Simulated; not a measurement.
Values are calculated unless marked as measured or tabulated.
Initial-state core-level shifts of neutral thorium when its valence configuration changes from [Rn] 6d2 7s2. Code: a radial shooting solver on a logarithmic mesh with Libxc functionals. Model: Dirac Kohn-Sham, PBE, spin-unpolarised, spherical densities, point nucleus; open shells fill j = l - 1/2 first. Shifts are changes of the shell-averaged eigenvalues in eV (positive: less bound).

\begin{tabular}{lrrrr}
valence & 2s & 3s & 4s & 5s \\ \hline
6d4 & +2.203 & +2.189 & +2.175 & +2.165 \\
6d2 7p2 & -1.907 & -1.916 & -1.919 & -1.913 \\
6d2.5 7s1.5 & +0.626 & +0.622 & +0.617 & +0.613 \\
6d1 7p3 & -4.680 & -4.679 & -4.669 & -4.639 \\
6d3 7s1 & +1.204 & +1.196 & +1.188 & +1.180 \\
6d2 7s1 7p1 & -0.983 & -0.988 & -0.989 & -0.986 \\
5f0.5 6d2.5 7s1 & +3.204 & +3.374 & +3.338 & +3.291 \\
6d3.5 7s0.5 & +1.730 & +1.719 & +1.708 & +1.698 \\
5f0.5 6d2 7s1.5 & +2.694 & +2.869 & +2.835 & +2.789 \\
\end{tabular}

Timing: 10 timed runs behind this needed 0.22 to 0.26 s of wall time each (median 0.23 s), on one thread (processor not recorded).
